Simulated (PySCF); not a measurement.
A computed series [M(HCN)]2+

Computed with PySCF 2.14.0, PBE0, def2-SVP on the ligands, density fitting, scalar-relativistic core potentials, no spin-orbit coupling, vacuum. Each member is relaxed from one template within its symmetry. Distances are means of the shortest metal–ligand contacts, charges and spins Mulliken's; removal energies are rigid, with the ligand's formal charge and no counterpoise, so too large; for an anion taken off a cation in vacuum most of it is the attraction of opposite charges, and multiply charged cations can part far more cheaply with an electron moved from ligand to metal. lcecp potentials hold a fixed number of 4f electrons in the core, out of states, spins and gaps.

| metal | basis on the metal | point group | M–HCN (Å) | charge on M (e) | removal of one HCN (eV) | strongest infrared band, degenerate modes summed (cm⁻¹) | unstable modes (below −25 cm⁻¹) |
| --- | --- | --- | --- | --- | --- | --- | --- |
| La | lcecp-0-SVP with ECP47 | C∞v | 2.635 | 1.80 | 2.21 | 2242 | 0 |
| Nd | lcecp-0-SVP with ECP50 | C∞v | 2.568 | 1.79 | 2.33 | 2242 | 0 |
| Dy | lcecp-0-SVP with ECP56 | C∞v | 2.473 | 1.77 | 2.52 | 2243 | 0 |
| Yb | lcecp-0-SVP with ECP60 | C∞v | 2.430 | 1.76 | 2.62 | 2245 | 0 |
| Hg | def2-SVP with ECP60 | C∞v | 2.037 | 1.58 | 5.01 | 2277 | 0 |
| Ra | CRENBL with ECP78 | C∞v | 2.769 | 1.85 | 2.00 | 2249 | 0 |

Problem. What does the calculation give for Eu, lcecp-0-SVP with ECP53?

Solution. point group: C∞v, M–HCN (Å): 2.515, charge on M (e): 1.78, removal of one HCN (eV): 2.43, strongest infrared band, degenerate modes summed (cm⁻¹): 2242, unstable modes (below −25 cm⁻¹): 0.
```xyz
4

Eu    0.0000    0.0000   -0.3560
N     0.0000    0.0000    2.1586
C     0.0000    0.0000    3.3122
H     0.0000    0.0000    4.4065
```

From La to Yb the M–HCN distance shrinks by 0.20 Å, the lanthanide contraction, and the energy to remove one HCN rises by 0.42 eV.

One start shape was tried for each, so a minimum needn't be the lowest isomer. Oxidation states forced by the potential, rare, strongly oxidising or of another configuration in reality: [La(HCN)]2+, [Nd(HCN)]2+, [Dy(HCN)]2+.

Cost: 26 of the runs behind this (PySCF; inputs of 4 atoms) needed 0.1 to 19 s of wall time each (median 5.1 s), on 2 threads of various AMD EPYC, Arm Neoverse and Intel Xeon processors. The hosts were shared with other jobs, which can slow a run.
